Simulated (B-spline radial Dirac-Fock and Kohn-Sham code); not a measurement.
## EELS cross sections of the Bk N3 edge

System: the Bk atom, configuration [Rn] 5f9 7s2. Level of theory: the first Born approximation with generalised oscillator strengths from a Dirac-Hartree-Slater potential (longitudinal and transverse terms; continuum final states only, so no white lines or fine structure); a radial atomic solver. The edge is taken at 1249.0 eV (tabulated value).

Generalised oscillator strength df/dE of the whole subshell in 10⁻³ per eV, against momentum transfer:

```tsv
q (1/a₀)	1 eV above	6 eV above	20 eV above	50 eV above
0.0400	1.71	1.37	1.28	1.23
0.0527	1.71	1.37	1.28	1.23
0.0695	1.71	1.37	1.28	1.23
0.0916	1.71	1.37	1.28	1.23
0.121	1.71	1.37	1.28	1.23
0.159	1.70	1.37	1.28	1.23
0.210	1.70	1.37	1.28	1.23
0.277	1.70	1.37	1.28	1.23
0.365	1.70	1.36	1.28	1.23
0.481	1.69	1.36	1.28	1.23
0.634	1.67	1.36	1.28	1.24
0.836	1.65	1.34	1.29	1.24
1.10	1.61	1.33	1.29	1.25
1.45	1.54	1.30	1.29	1.26
1.91	1.43	1.25	1.28	1.28
2.52	1.27	1.18	1.26	1.28
3.33	1.08	1.07	1.21	1.25
4.39	0.899	0.950	1.08	1.15
5.78	0.783	0.810	0.882	0.944
7.62	0.651	0.610	0.625	0.663
10.0	0.368	0.329	0.358	0.381
13.2	0.135	0.132	0.160	0.172
17.5	0.0426	0.0413	0.0510	0.0544
23.0	0.00326	0.00478	0.00899	0.0103
30.3	0.000956	0.00116	0.00181	0.00203
40.0	0.000286	0.000350	0.000538	0.000605
```

As q goes to zero the values tend to the optical oscillator strength. At 50 eV above the edge the largest value on this grid is at q = 2.52 per a₀; a free electron at rest would take up the loss of 1299 eV at q = 9.77 per a₀, where the Bethe ridge forms once the loss is well above the edge energy.

Values without a named source are computed, but for edge energies of neutral atoms, which are taken from tables.
